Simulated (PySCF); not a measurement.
## Computed structure and properties of [Ra(NH3)2]2+

System: [Ra(NH3)2]2+ (singlet); start: displaced along the imaginary mode (Cs). Method: PySCF 2.14.0, RKS PBE0, Ra CRENBL with ECP78, N def2-SVP, H def2-SVP; non-relativistic Hamiltonian with scalar-relativistic core potentials where named; density fitting; no spin-orbit coupling.

Input of the relaxation:

```python
mol = gto.M(atom='''
Ra     0.00000    -0.03231    -0.00000
N     -0.00328     0.20881     2.92255
H      0.79981     0.70466     3.32976
H     -0.80728     0.70466     3.32796
H     -0.00385    -0.68714     3.42993
N      0.00328     0.20881    -2.92254
H      0.80737    -0.22320    -3.39533
H     -0.79975    -0.22320    -3.39713
H      0.00370     1.16858    -3.29516''',
    basis={'Ra': 'CRENBL', 'N': 'def2-SVP', 'H': 'def2-SVP'},
    ecp={'Ra': 'CRENBL'},
    charge=2, spin=0)
mf = dft.RKS(mol, xc='PBE0')
mf.grids.atom_grid = (50, 194)
mf = mf.density_fit()  # fitting sets: Ra AutoAux, N def2-universal-JKFIT, H def2-universal-JKFIT
mf.conv_tol = 1e-08; mf.max_cycle = 55
mf.kernel(dm0)  # dm0: converged density of the start geometry
# quasi-Newton relaxation in Cartesian coordinates to a largest gradient under 0.00045 Eh/bohr, steps kept in the point group
```

Run from Python with OMP_NUM_THREADS=2; the lines above give its settings. Where DIIS fails, smearing, a level shift and second-order steps follow.
It took 97 s on 2 threads of Arm Neoverse V1, on a shared host, from the converged density of the start.

Course of the relaxation:

| step | energy above end (eV) | largest force component within the symmetry (eV/Å) |
| --- | --- | --- |
| 0 | 0.1284 | 0.108 |
| 1 | 0.1275 | 0.042 |
| 2 | 0.1263 | 0.080 |
| 3 | 0.1178 | 0.290 |
| 4 | 0.1031 | 0.313 |
| 5 | 0.0788 | 0.207 |
| 6 | 0.0604 | 0.128 |
| 7 | 0.0553 | 0.210 |
| 14 | 0.0077 | 0.166 |
| 15 | 0.0027 | 0.129 |
| 16 | 0.0008 | 0.108 |
| 17 | 0.0005 | 0.075 |
| 18 | 0.0001 | 0.041 |
| 19 | 0.0000 | 0.017 |
(The steps between are left out.)

Relaxed geometry (Cs):

```xyz
9

Ra    0.0000   -1.4950   -0.0002
N    -0.0026    0.2226    2.2965
H     0.8020    0.8555    2.3784
H    -0.8073    0.8555    2.3766
H    -0.0036   -0.2711    3.1979
N     0.0026    0.2221   -2.2963
H     0.8076    0.1044   -2.9237
H    -0.8011    0.1044   -2.9255
H     0.0024    1.2311   -2.1038
```

```csv
contact,Å
Ra1–N2 (NH3),2.868
Ra1–N6 (NH3),2.867
```

On the finer grid (75, 302):

```yaml
HOMO: -17.68 eV
LUMO: -9.48 eV
Dipole_about_the_centre_of_mass: 3.01 D
Set_of_Mulliken_populations_of_Ra1_outside_the_core_potential: s 2.09, p 6.06, d 0.20
D3_BJ_dispersion_energy_not_in_the_energies: -0.114 eV
```

```json
{"atom": "Ra1", "Mulliken (e)": "1.65", "Löwdin (e)": "1.53", "spin (e)": "0.00"}
{"atom": "N2", "Mulliken (e)": "-0.40", "Löwdin (e)": "-0.12", "spin (e)": "0.00"}
{"atom": "H3", "Mulliken (e)": "0.19", "Löwdin (e)": "0.12", "spin (e)": "0.00"}
{"atom": "H4", "Mulliken (e)": "0.19", "Löwdin (e)": "0.12", "spin (e)": "0.00"}
{"atom": "H5", "Mulliken (e)": "0.19", "Löwdin (e)": "0.12", "spin (e)": "0.00"}
{"atom": "N6", "Mulliken (e)": "-0.40", "Löwdin (e)": "-0.12", "spin (e)": "0.00"}
{"atom": "H7", "Mulliken (e)": "0.19", "Löwdin (e)": "0.12", "spin (e)": "0.00"}
{"atom": "H8", "Mulliken (e)": "0.19", "Löwdin (e)": "0.12", "spin (e)": "0.00"}
{"atom": "H9", "Mulliken (e)": "0.19", "Löwdin (e)": "0.12", "spin (e)": "0.00"}
```

No frequency check is given for this geometry.

Taking off one NH3 (charge 0, singlet; the rest: singlet) in vacuum, both parts rigid, costs 1.91 eV; the small basis without counterpoise inflates it. Parting with an electron moved from the ligand to the metal can be far cheaper, even downhill.

Rigid scan of NH3 along the line from its metal:

```
distance to N2 (Å)  energy (eV)
              2.57        0.238
              2.67        0.093
              2.77        0.020
              2.87        0.000
              2.97        0.016
              3.07        0.057
              3.27        0.182
```

One start shape was tried, so this needn't be the lowest isomer.
